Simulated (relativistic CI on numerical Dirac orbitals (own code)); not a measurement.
**Level scheme of Np LXX**

Method of calculation: Dirac-Coulomb-Breit CI, KLI orbitals optimised for each configuration, QED by a radiative potential, unscaled Slater integrals (own radial code, finite nucleus).

CI space (outside the closed core [Ne]): 3s2 3p6 3d6, 3s2 3p5 3d7, 3s2 3p4 3d8, 3s 3p6 3d7, 3p6 3d8, 3s 3p5 3d8, 3s2 3p6 3d5 4s, 3s2 3p6 3d5 4p, 3s2 3p4 3d7 4s, 3s2 3p6 3d5 4d, 3s2 3p4 3d7 4p, 3s2 3p5 3d6 4s, 3s2 3p6 3d5 4f, 3s2 3p4 3d7 4d, 3s2 3p5 3d6 4p, 3s 3p5 3d7 4s, 3s2 3p6 3d4 4s2, 3s2 3p5 3d6 4d, 3s 3p6 3d6 4s, 3s2 3p6 3d5 5s, 3p6 3d7 4s, 3s2 3p5 3d5 4s2, 3p6 3d7 4d, 3s 3p6 3d5 4s2. Levels of other configurations are missing.

| No. | Configuration | Term | J | E (eV) | % | Landé g | jj configuration (%) |
| --- | --- | --- | --- | --- | --- | --- | --- |
| 41 | 3p5 3d7(4F) | 3F° | 4 | 700.18 | 42 | 1.193 | 3p3/2^3 3d5/2^3 (99) |
| 42 | 3p5 3d7(2D) | 3D° | 3 | 701.87 | 50 | 1.202 | 3p3/2^3 3d5/2^3 (99) |
| 43 | 3p5 3d7(4F) | 3D° | 3 | 717.52 | 40 | 1.243 | 3p3/2^3 3d5/2^3 (98) |
| 44 | 3p5 3d7(2P) | 1P° | 1 | 719.14 | 30 | 1.198 | 3p3/2^3 3d5/2^3 (99) |
| 45 | 3p5 3d7(2D) | 3P° | 1 | 736.32 | 34 | 1.153 | 3p3/2^3 3d5/2^3 (97) |
| 46 | 3s2 3p6 3d6 | 3P | 0 | 839.47 | 62 |  | 3d5/2^6 (99) |
| 47 | 3p5 3d7(4F) | 5G° | 5 | 846.33 | 59 | 1.223 | 3p3/2^3 3d3/2^3 3d5/2^4 (99) |
| 48 | 3p5 3d7(2G) | 3H° | 6 | 852.04 | 38 | 1.162 | 3p3/2^3 3d3/2^3 3d5/2^4 (99) |
| 49 | 3p5 3d7(4F) | 5F° | 4 | 859.05 | 30 | 1.211 | 3p3/2^3 3d3/2^3 3d5/2^4 (99) |
| 50 | 3p5 3d7(4P) | 5D° | 3 | 865.22 | 21 | 1.148 | 3p3/2^3 3d3/2^3 3d5/2^4 (99) |
| 51 | 3p5 3d7(4F) | 3D° | 2 | 865.35 | 38 | 1.265 | 3p3/2^3 3d3/2^3 3d5/2^4 (100) |
| 52 | 3p5 3d7(4P) | 5D° | 4 | 869.47 | 44 | 1.255 | 3p3/2^3 3d3/2^3 3d5/2^4 (99) |
| 53 | 3p5 3d7(4P) | 3P° | 1 | 870.33 | 57 | 1.516 | 3p3/2^3 3d3/2^3 3d5/2^4 (100) |
| 54 | 3p5 3d7(2H) | 3I° | 7 | 870.84 | 100 | 1.123 | 3p3/2^3 3d3/2^3 3d5/2^4 (100) |
| 55 | 3p5 3d7(4P) | 5S° | 2 | 877.25 | 25 | 1.284 | 3p3/2^3 3d3/2^3 3d5/2^4 (100) |
| 56 | 3p5 3d7(2F) | 3F° | 4 | 880.47 | 32 | 1.168 | 3p3/2^3 3d3/2^3 3d5/2^4 (99) |
| 57 | 3p5 3d7(2H) | 3H° | 5 | 881.76 | 42 | 1.123 | 3p3/2^3 3d3/2^3 3d5/2^4 (99) |
| 58 | 3p5 3d7(4P) | 3D° | 3 | 885.09 | 24 | 1.340 | 3p3/2^3 3d3/2^3 3d5/2^4 (99) |
| 59 | 3p5 3d7(2D) | 3D° | 3 | 886.45 | 38 | 1.107 | 3p3/2^3 3d3/2^3 3d5/2^4 (99) |
| 60 | 3p5 3d7(2F) | 3G° | 5 | 887.89 | 51 | 1.100 | 3p3/2^3 3d3/2^3 3d5/2^4 (99) |
| 61 | 3p5 3d7(2F) | 1G° | 4 | 889.26 | 44 | 1.071 | 3p3/2^3 3d3/2^3 3d5/2^4 (99) |
| 62 | 3p5 3d7(2H) | 3H° | 6 | 891.27 | 62 | 1.097 | 3p3/2^3 3d3/2^3 3d5/2^4 (99) |
| 63 | 3p5 3d7(2G) | 3F° | 2 | 898.01 | 40 | 0.970 | 3p3/2^3 3d3/2^3 3d5/2^4 (99) |
| 64 | 3p5 3d7(4P) | 3D° | 1 | 900.22 | 52 | 0.748 | 3p3/2^3 3d3/2^3 3d5/2^4 (98) |
| 65 | 3p5 3d7(2D) | 3D° | 2 | 911.19 | 46 | 1.069 | 3p3/2^3 3d3/2^3 3d5/2^4 (99) |
| 66 | 3p5 3d7(2D) | 3P° | 0 | 913.79 | 57 |  | 3p3/2^3 3d3/2^3 3d5/2^4 (98) |
| 67 | 3p5 3d7(2H) | 3G° | 3 | 915.78 | 28 | 1.106 | 3p3/2^3 3d3/2^3 3d5/2^4 (98) |
| 68 | 3p5 3d7(4F) | 5D° | 2 | 917.41 | 23 | 1.315 | 3p3/2^3 3d3/2^3 3d5/2^4 (98) |
| 69 | 3p5 3d7(4F) | 3F° | 3 | 919.62 | 39 | 1.128 | 3p3/2^3 3d3/2^3 3d5/2^4 (98) |
| 70 | 3p5 3d7(2H) | 3G° | 5 | 923.22 | 43 | 1.083 | 3p3/2^3 3d3/2^3 3d5/2^4 (99) |
| 71 | 3p5 3d7(2F) | 3F° | 4 | 924.63 | 48 | 1.124 | 3p3/2^3 3d3/2^3 3d5/2^4 (100) |
| 72 | 3p5 3d7(2D) | 3P° | 1 | 928.01 | 36 | 1.172 | 3p3/2^3 3d3/2^3 3d5/2^4 (98) |
| 73 | 3p5 3d7(2F) | 3D° | 2 | 932.89 | 40 | 1.121 | 3p3/2^3 3d3/2^3 3d5/2^4 (99) |
| 74 | 3p5 3d7(2H) | 1G° | 4 | 933.29 | 47 | 1.026 | 3p3/2^3 3d3/2^3 3d5/2^4 (99) |
| 75 | 3p5 3d7(2F) | 1F° | 3 | 936.32 | 47 | 1.017 | 3p3/2^3 3d3/2^3 3d5/2^4 (99) |
| 76 | 3p5 3d7(2F) | 3D° | 1 | 938.65 | 54 | 1.001 | 3p3/2^3 3d3/2^3 3d5/2^4 (99) |
| 77 | 3p5 3d7(2D) | 3P° | 0 | 939.11 | 93 |  | 3p3/2^3 3d3/2^3 3d5/2^4 (99) |
| 78 | 3p5 3d7(2D) | 3F° | 3 | 941.67 | 42 | 1.054 | 3p3/2^3 3d3/2^3 3d5/2^4 (99) |
| 79 | 3p5 3d7(2D) | 3D° | 1 | 942.14 | 34 | 1.176 | 3p3/2^3 3d3/2^3 3d5/2^4 (98) |
| 80 | 3p5 3d7(2D) | 3D° | 2 | 947.48 | 44 | 1.020 | 3p3/2^3 3d3/2^3 3d5/2^4 (99) |
| 81 | 3p5 3d7(4F) | 5G° | 4 | 1068.25 | 30 | 1.160 | 3p3/2^3 3d3/2^2 3d5/2^5 (99) |
| 82 | 3p5 3d7(2P) | 3D° | 3 | 1075.33 | 28 | 1.251 | 3p3/2^3 3d3/2^2 3d5/2^5 (99) |
| 83 | 3p5 3d7(2P) | 3P° | 2 | 1078.49 | 24 | 1.481 | 3p3/2^3 3d3/2^2 3d5/2^5 (99) |
| 84 | 3p5 3d7(2G) | 3H° | 6 | 1085.24 | 36 | 1.064 | 3p3/2^3 3d3/2^2 3d5/2^5 (99) |
| 85 | 3p5 3d7(4F) | 5D° | 1 | 1086.80 | 39 | 1.031 | 3p3/2^3 3d3/2^2 3d5/2^5 (99) |
| 86 | 3p5 3d7(2F) | 3G° | 5 | 1088.76 | 42 | 1.104 | 3p3/2^3 3d3/2^2 3d5/2^5 (99) |
| 87 | 3p5 3d7(2G) | 3F° | 2 | 1095.46 | 31 | 0.996 | 3p3/2^3 3d3/2^2 3d5/2^5 (99) |
| 88 | 3p5 3d7(4F) | 3G° | 3 | 1096.38 | 44 | 0.992 | 3p3/2^3 3d3/2^2 3d5/2^5 (99) |
| 89 | 3p5 3d7(4P) | 3P° | 0 | 1096.50 | 46 |  | 3p3/2^3 3d3/2^2 3d5/2^5 (98) |
| 90 | 3p5 3d7(2G) | 1G° | 4 | 1097.89 | 33 | 0.993 | 3p3/2^3 3d3/2^2 3d5/2^5 (99) |
| 91 | 3p5 3d7(4P) | 3P° | 1 | 1112.02 | 26 | 1.575 | 3p3/2^3 3d3/2^2 3d5/2^5 (98) |
| 92 | 3s2 3p5 3d7 | 3D° | 2 | 1115.09 | 22 | 1.188 | 3p3/2^3 3d3/2^2 3d5/2^5 (98) |
| 93 | 3p5 3d7(2G) | 3G° | 4 | 1115.93 | 43 | 1.073 | 3p3/2^3 3d3/2^2 3d5/2^5 (99) |
| 94 | 3p5 3d7(2H) | 3G° | 3 | 1119.64 | 33 | 1.075 | 3p3/2^3 3d3/2^2 3d5/2^5 (97) |
| 95 | 3p5 3d7(2G) | 1H° | 5 | 1121.39 | 36 | 1.043 | 3p3/2^3 3d3/2^2 3d5/2^5 (99) |
| 96 | 3p5 3d7(2G) | 3F° | 2 | 1123.43 | 25 | 1.056 | 3p3/2^3 3d3/2^2 3d5/2^5 (98) |
| 97 | 3p5 3d7(2D) | 3F° | 4 | 1128.58 | 63 | 1.193 | 3p3/2^3 3d3/2^2 3d5/2^5 (99) |
| 98 | 3p5 3d7(2H) | 3G° | 3 | 1131.29 | 40 | 0.958 | 3p3/2^3 3d3/2^2 3d5/2^5 (99) |
| 99 | 3p5 3d7(4P) | 3D° | 1 | 1133.16 | 52 | 0.666 | 3p3/2^3 3d3/2^2 3d5/2^5 (98) |
| 100 | 3p5 3d7(2D) | 1D° | 2 | 1148.29 | 36 | 1.001 | 3p3/2^3 3d3/2^2 3d5/2^5 (98) |
| 101 | 3p5 3d7(2D) | 3D° | 3 | 1157.51 | 45 | 1.173 | 3p3/2^3 3d3/2^2 3d5/2^5 (99) |
| 102 | 3p5 3d7(2D) | 1P° | 1 | 1176.48 | 37 | 1.090 | 3p3/2^3 3d3/2^2 3d5/2^5 (99) |
| 103 | 3p5 3d7(2D) | 3P° | 0 | 1298.42 | 57 |  | 3p3/2^3 3d3/2 3d5/2^6 (100) |
| 104 | 3p5 3d7(2D) | 3F° | 3 | 1318.57 | 28 | 1.034 | 3p3/2^3 3d3/2 3d5/2^6 (98) |
| 105 | 3p5 3d7(2D) | 3P° | 1 | 1319.93 | 28 | 1.110 | 3p3/2^3 3d3/2 3d5/2^6 (98) |
| 106 | 3p4(3P) 3d8(3F) | 5G | 6 | 1320.52 | 57 | 1.234 | 3p3/2^2 3d5/2^4 (100) |
| 107 | 3p5 3d7(2D) | 3D° | 2 | 1324.92 | 30 | 1.041 | 3p3/2^3 3d3/2 3d5/2^6 (98) |
| 108 | 3p4(3P) 3d8(1D) | 3F | 4 | 1332.97 | 47 | 1.237 | 3p3/2^2 3d5/2^4 (100) |
| 109 | 3p4(3P) 3d8(1D) | 3D | 2 | 1343.73 | 33 | 1.231 | 3p3/2^2 3d5/2^4 (99) |
| 110 | 3p4(1D) 3d8(3F) | 3G | 5 | 1351.02 | 50 | 1.236 | 3p3/2^2 3d5/2^4 (98) |

Energies count from the lowest computed level; ° marks odd parity. Percentages are summed over parent terms; the parents shown are those of the largest component, closed shells are left out there. Filled j subshells are mostly left out of the jj labels.

The mean weight of the leading LS term, summed over parents, in these 70 levels is 42 %, and that of the leading jj configuration (from the same eigenvectors) 99 %, so the LS labels are nominal.

At this charge energies of transitions that change n are usually good to better than 1 %, and those within a shell (Δn = 0) to a few per cent.

LS names give the leading component of a level, which can be under half, so a name can repeat, a term be missing and a line seem to break the LS rules.

The calculation behind this took 13 s on one thread (processor not recorded).
